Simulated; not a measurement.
`CCCNC` + `COC(=O)O` → `CCCOC(=O)OC` + CH₃NH₂  (substitution at a C–N bond)

Gas-phase electronic energies from the program, PBE0-D4/def2-TZVP geometries. CCSD(T)/CBS adds triple-zeta CCSD(T) − MP2 to the extrapolated MP2 energy (def2 sets, frozen cores). Functionals use def2-TZVPP. One conformer a species, not always the lowest.

```csv
level,ΔE (kJ/mol)
BLYP-D4,8.9
revPBE,7.4
```

(1) What does CCSD(T)/CBS give? (Estimate.)

Largest T1 diagnostic among the species: 0.014.

Results:

(1) The program gave: +9.2 kJ/mol. The listed levels differ from it by -0.3, -1.8 kJ/mol.

The D4 term adds +4.2 kJ/mol with B3LYP and +2.1 kJ/mol with PBE0; it sums over pairs of atoms, weighted by their polarisabilities, and B3LYP, whose exchange is more repulsive, gets the larger term. Leaving LDA and LC-ωPBE aside and taking each functional with its dispersion term where it has one, the values, not all of them listed here, spread over 8.4 kJ/mol, from B2PLYP to revPBE-D4. LDA lies +7.0 kJ/mol from PBE without D4.

B3LYP here is the variant with VWN-RPA as its local correlation; programs differ in this.

CCSD(T)/CBS has its own doubt, a few kJ/mol and more with outer-core shells, so smaller differences from it don't rank the levels.

Wall-clock times of runs on species here: PBE0-D4/def2-TZVP vibrational analysis (3 runs), 25 s to 2.6 min each. They ran on 2 to 4 threads of AMD EPYC 9R14 or Intel Xeon Platinum 8581C (where recorded). Some shared hosts; development build.
